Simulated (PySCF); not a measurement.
# Fm⁶⁶⁺: ionisation energy

Fm⁶⁶⁺ [Ar] 3d10 4s2 4p4 (3P) → Fm⁶⁷⁺ [Ar] 3d10 4s2 4p3 (4S), as a difference of total energies. Calculation: PySCF 2.14, in an even-tempered Gaussian basis (17 s from 11 bohr⁻², ratio 2.5; 14 p from 14 bohr⁻², ratio 2.5; 7 d from 25 bohr⁻², ratio 2.5; 4 f from 69 bohr⁻², ratio 2.7; 4 g from 100 bohr⁻², ratio 2.7); scalar relativity by spin-free X2C-1e. Correlated levels: outer shells: [Ne] frozen; virtual orbitals above 40 to 60 times the deepest correlated orbital energy dropped. The calculations carry no spin-orbit coupling.

```
                method  ionisation energy (eV)
                   UHF                  4881.5
                   LDA                  4885.8
                   PBE                  4885.2
                  PBE0                  4884.7
                r2SCAN                  4884.2
               r2SCANh                  4884.1
             BHandHLYP                  4884.3
    MP2 (outer shells)                  4883.2
SCS-MP2 (outer shells)                  4883.2
```

Spin-orbit coupling is strong in these open shells (close to jj coupling). The scalar numbers leave it out and a first-order estimate fails, so it can dominate the gap to the real levels.

Breit and QED terms and the two-electron picture change are absent.

For comparison: 4760 ± 40 eV (theoretical estimate listed by NIST; NIST Atomic Spectra Database, ionization energies).
